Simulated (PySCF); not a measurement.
HfO, singlet, at a GFN2-xTB geometry (such geometries of metal compounds can be far from the true shape) (core potentials on Hf); M062X/def2-SVPD, IEF-PCM(chloroform) (PySCF).

Input for PySCF:
```python
from pyscf import gto, scf, dft, solvent

mol = gto.M(
    atom='''
Hf   -0.00000000   -0.00000000   -0.17306247
O     0.00000000    0.00000000    1.55756225
''',
    basis='def2-svpd',
    ecp={'Hf': 'def2-svpd'},
    verbose=4,
)

mf = dft.RKS(mol)
mf.xc = 'm062x'
mf = mf.PCM()
mf.with_solvent.method = 'IEF-PCM'
mf.with_solvent.eps = 4.7113
mf.with_solvent.vdw_scale = 1.1
mf.kernel()
```

The log (banner, timings and long lists left out):

```
PySCF version 2.14.0

[INPUT] verbose = 4
[INPUT] num. atoms = 2
[INPUT] num. electrons = 20
[INPUT] charge = 0
[INPUT] spin (= nelec alpha-beta = 2S) = 0
[INPUT] symmetry False subgroup None
[INPUT] Mole.unit = angstrom
[INPUT] Symbol           X                Y                Z      unit          X                Y                Z       unit  Magmom
[INPUT]  1 Hf     0.000000000000   0.000000000000  -0.173062470000 AA    0.000000000000   0.000000000000  -0.327040670741 Bohr   0.0
[INPUT]  2 O      0.000000000000   0.000000000000   1.557562250000 AA    0.000000000000   0.000000000000   2.943366074461 Bohr   0.0

nuclear repulsion = 29.3541468934524
number of shells = 22
number of NR pGTOs = 93
number of NR cGTOs = 58
basis = def2-svpd
ecp = {'Hf': 'def2-svpd'}

******** <class 'pyscf.solvent._attach_solvent.PCMRKS'> ********
method = PCMRKS
initial guess = minao
damping factor = 0
level_shift factor = 0
DIIS = <class 'pyscf.scf.diis.CDIIS'>
diis_start_cycle = 1
diis_space = 8
diis_damp = 0
SCF conv_tol = 1e-09
SCF conv_tol_grad = None
SCF max_cycles = 50
direct_scf = True
direct_scf_tol = 1e-13
XC library pyscf.dft.libxc version 7.1.2
    S. Lehtola, C. Steigemann, M. J. T. Oliveira, and M. A. L. Marques,  SoftwareX 7, 1–5 (2018)
XC functionals = m062x
    Y. Zhao and D. G. Truhlar,  Theor. Chem. Acc. 120, 215 (2008)
    Y. Zhao and D. G. Truhlar,  Theor. Chem. Acc. 120, 215 (2008)
radial grids:
    Treutler-Ahlrichs [JCP 102, 346 (1995); DOI:10.1063/1.469408] (M4) radial grids

becke partition: Becke, JCP 88, 2547 (1988); DOI:10.1063/1.454033
pruning grids: <function nwchem_prune>
grids dens level: 3
symmetrized grids: False
atomic radii adjust function: <function treutler_atomic_radii_adjust>
small_rho_cutoff = 0
******** <class 'pyscf.solvent.pcm.PCM'> (In testing) ********

WARN: PCM is an experimental feature. It is still in testing.
Features and APIs may be changed in the future.

lebedev_order = 29 (302 grids per sphere)
eps = 4.7113
frozen = False
Set gradient conv threshold to 3.16228e-05
Initial guess from minao.
tot grids = 37880
PCM E_diel = -0.0504721024599678
Solvent Energy = -0.0504721024599678
init E= -110.28182761767
  HOMO = -0.254011415414233  LUMO = -0.176500036602417  gap/eV = 2.10919
PCM E_diel = -0.0626716368332653
Solvent Energy = -0.0626716368332653
cycle= 1 E= -122.863499638269  delta_E= -12.6  |g|= 0.959  |ddm|= 6.91
  HOMO = -0.171841768452552  LUMO = -0.0090705149274341  gap/eV = 4.42923
PCM E_diel = -0.0175791544617581
Solvent Energy = -0.0175791544617581
cycle= 2 E= -122.182976449075  delta_E= 0.681  |g|= 2.01  |ddm|= 2.04
  HOMO = -0.186998813197398  LUMO = 0.00662673875021198  gap/eV = 5.26882
PCM E_diel = -0.0317288172815542
Solvent Energy = -0.0317288172815542
cycle= 3 E= -123.050470138452  delta_E= -0.867  |g|= 0.155  |ddm|= 1.38
  HOMO = -0.208856292302599  LUMO = -0.0267766829972834  gap/eV = 4.95464
PCM E_diel = -0.0234014583107134
Solvent Energy = -0.0234014583107134
cycle= 4 E= -123.056434267794  delta_E= -0.00596  |g|= 0.0307  |ddm|= 0.343
  HOMO = -0.205427124934737  LUMO = -0.0189115493274317  gap/eV = 5.07535
PCM E_diel = -0.0233019177137779
Solvent Energy = -0.0233019177137779
cycle= 5 E= -123.05673633663  delta_E= -0.000302  |g|= 0.00624  |ddm|= 0.0869
  HOMO = -0.205450915135973  LUMO = -0.0188892819000939  gap/eV = 5.07660
PCM E_diel = -0.0231854109476622
Solvent Energy = -0.0231854109476622
cycle= 6 E= -123.056757465753  delta_E= -2.11e-05  |g|= 0.00175  |ddm|= 0.0317
  HOMO = -0.205759386349566  LUMO = -0.0193557587420937  gap/eV = 5.07230
PCM E_diel = -0.0230077833588805
Solvent Energy = -0.0230077833588805
cycle= 7 E= -123.056762081494  delta_E= -4.62e-06  |g|= 0.000445  |ddm|= 0.0233
  HOMO = -0.205794271264647  LUMO = -0.0194193183648684  gap/eV = 5.07152
PCM E_diel = -0.0229772777482224
Solvent Energy = -0.0229772777482224
cycle= 8 E= -123.056762370477  delta_E= -2.89e-07  |g|= 6.17e-05  |ddm|= 0.0063
  HOMO = -0.205795303192644  LUMO = -0.0194248542418775  gap/eV = 5.07140
PCM E_diel = -0.0229740471060091
Solvent Energy = -0.0229740471060091
cycle= 9 E= -123.056762377119  delta_E= -6.64e-09  |g|= 1.2e-05  |ddm|= 0.000551
  HOMO = -0.20579523713667  LUMO = -0.019426332241545  gap/eV = 5.07136
PCM E_diel = -0.0229740440157939
Solvent Energy = -0.0229740440157939
cycle= 10 E= -123.056762377256  delta_E= -1.37e-10  |g|= 1.97e-06  |ddm|= 6.45e-05
  HOMO = -0.205794992981676  LUMO = -0.0194260326645043  gap/eV = 5.07136
PCM E_diel = -0.022974109912634
Solvent Energy = -0.022974109912634
Extra cycle  E= -123.056762377258  delta_E= -2.42e-12  |g|= 8.8e-07  |ddm|= 2.74e-05
converged SCF energy = -123.056762377258
```
